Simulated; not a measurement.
Reaction (formal exchange of groups at a C–Si bond): `C=C[SiH](O)O` + `BNC` → `BNCC=C` + `O[SiH2]O`

Gas-phase electronic energies from the program, PBE0-D4/def2-TZVP geometries. CCSD(T)/CBS adds triple-zeta CCSD(T) − MP2 to the extrapolated MP2 energy (def2 sets, frozen cores). DFT in def2-TZVPP. HSE06 is defined as in plane-wave codes. Each species was taken in one conformer, which may not be the lowest.

```
          level  ΔE (kJ/mol)
       HSE06-D4         34.3
   MP2/def2-SVP         25.8
CCSD/def2-TZVPP         32.8
  HF/def2-QZVPP         30.9
```

**Question.** What does CCSD(T)/CBS give? (Best estimate.)

**Answer.** The calculation gave: +33.8 kJ/mol. The listed levels differ from it by 0.5, -8.0, -1.0, -2.9 kJ/mol.

Largest T1 diagnostic among the species: 0.012.

Leaving LDA and LC-ωPBE aside and taking each functional with its dispersion term where it has one, the values, not all of them listed here, spread over 3.5 kJ/mol, from PBE-QIDH to r2SCAN-D4. LDA lies −3.8 kJ/mol from PBE without D4. At CCSD(T), def2-SVP lies −7.9 kJ/mol from the extrapolated value and def2-TZVPP −0.8 kJ/mol.

CCSD(T)/CBS has its own doubt, a few kJ/mol and more with outer-core shells, so smaller differences from it don't rank the levels.

Wall-clock times of runs on species here (7 to 13 atoms): LC-wPBE/def2-TZVPP single point (3 runs), 0.85 to 2.5 s each; PBE0-D4/def2-TZVP vibrational analysis (4 runs), 27 s to 2.8 min each. They ran on 4 threads of Arm Neoverse V1 or Arm Neoverse V2. The hosts were shared with other jobs. The program was a development build.
